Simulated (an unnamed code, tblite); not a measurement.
Cost and result up the ladder for [Ni(NCS)(NH3)5]+ (CH₁₅N₆NiS⁺) (24 atoms). Charge 1, multiplicity 3. Geometry: PBE-D4/def2-SVP.

```csv
atom,x (Å),y (Å),z (Å)
Ni1,0.1396,-0.0227,0.0596
N2,-0.4450,-0.3670,-1.9179
C3,-1.5930,-0.1599,-2.2457
S4,-3.1428,0.1480,-2.5709
N5,0.8959,0.2768,2.0431
H6,0.3214,-0.1501,2.7852
H7,0.9856,1.2679,2.3124
H8,1.8382,-0.1200,2.1734
N9,-1.8548,0.5071,0.6696
H10,-2.3198,-0.1275,1.3358
H11,-2.4631,0.4931,-0.1790
H12,-1.9836,1.4454,1.0765
N13,2.0713,-0.5737,-0.7477
H14,2.8305,0.1192,-0.8191
H15,1.7148,-0.7220,-1.7080
H16,2.5316,-1.4521,-0.4678
N17,0.4778,1.9930,-0.5963
H18,0.3500,1.8608,-1.6131
H19,1.3968,2.4435,-0.4742
H20,-0.2136,2.7087,-0.3285
N21,-0.3049,-2.1019,0.3358
H22,-0.4795,-2.3602,-0.6496
H23,-1.1674,-2.3542,0.8402
H24,0.4140,-2.7520,0.6861
```

The unnamed code on 4 threads of Arm Neoverse V1 on a shared host; xTB runs through tblite. Times are rough, summed over both states, and most runs start from the orbitals of an earlier one. No level here is sound enough to serve as a yardstick. The other state is a singlet at its own geometry, which has other bonds, so the gap mixes isomer and spin.

The 6-31G sets use Cartesian d functions. The xTB rows come from tblite. B3LYP takes the VWN-RPA correlation. In the singlet geometry the species has come apart into loosely held pieces.

Run but left out: HF/6-31G (singlet: restricted singlet, unstable in another Hartree–Fock run and untested here); HF/def2-SVP, MP2/def2-SVP (singlet: restricted singlet, unstable towards broken spin symmetry).

xTB has no spin-polarisation term.

```tsv
level	functions	wall time
GFN2-xTB	61	-
GFN1-xTB	76	-
LDA (SPW92)/def2-TZVP	389	13 s
B3LYP-D4/6-31G	135	15 s
PBE-D4/def2-TZVP (with forces)	389	28 s
r2SCAN-D4/def2-TZVP	389	54 s
PBE0-D4/def2-TZVP	389	92 s
r2SCANh-D4/def2-TZVP (with forces)	389	1.7 min
```

Question: Estimate what each level gives for the singlet − triplet (eV).

Answer: 
```csv
level,singlet − triplet (eV),remarks
GFN2-xTB,0.01,–
GFN1-xTB,-0.13,–
LDA (SPW92)/def2-TZVP,-0.66,restricted SCF unstable in HF (singlet)
B3LYP-D4/6-31G,0.36,restricted SCF unstable in HF (singlet)
PBE-D4/def2-TZVP (with forces),-0.17,restricted SCF unstable in HF (singlet)
r2SCAN-D4/def2-TZVP,0.56,restricted SCF unstable in HF (singlet)
PBE0-D4/def2-TZVP,0.67,restricted SCF unstable in HF (singlet)
r2SCANh-D4/def2-TZVP (with forces),0.85,restricted SCF unstable in HF (singlet)
```
